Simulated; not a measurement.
Total energies of (H2Al-mu-OMe)2 (C2H10Al2O2) from the program at PBE-D4/def2-TZVPD, gas phase (1 Eh = 27.2114 eV = 2625.5 kJ/mol). The reference geometry is relaxed at PBE-D4/def2-SVP.

```
                 state   geometry  energy (Eh)
      charge 0 singlet  reference   -717.21892
     charge -1 doublet  reference   -717.20853
free Al atom (doublet)          –   -242.22767
 free H atom (doublet)          –     -0.49962
 free O atom (triplet)          –    -75.01069
 free C atom (triplet)          –    -37.79605
```

Question: Work out the vertical electron affinity, to the doublet.

Answer: E(charge 0 singlet) − E(charge -1 doublet) = -717.21892 − (-717.20853) = -0.01039 Eh = -0.28 eV; negative, so the extra electron isn't bound.

Question: What is the binding energy per atom against free atoms?

Answer: Atoms: 2 × (-242.22767) + 10 × (-0.49962) + 2 × (-75.01069) + 2 × (-37.79605) = -715.06502 Eh. Binding: -715.06502 − (-717.21892) = 2.15390 Eh = 58.61 eV, or 3.66 eV for each of 16 atoms (no zero-point energy, no counterpoise term).

At PBE-D4/def2-TZVPD the highest occupied level of the charge -1 doublet lies above zero (up to 1.91 eV). By energy differences it is unbound by 0.28 eV (vertical, against the charge 0 singlet, at PBE-D4/def2-TZVPD) and held by the finite basis.

Run times: of two timed runs behind this (PBE-D4/def2-TZVPD single point; inputs of 16 atoms), the shorter took 1.6 s of wall time and the longer 3.6 s, on 4 threads of AMD EPYC 9R45. Launch command: `dft run in.yaml --threads 4 --pin off --events-out ev --progress --plain --max-ram 4787MiB`. The hosts were shared, so the times are rough. The program was a development build.
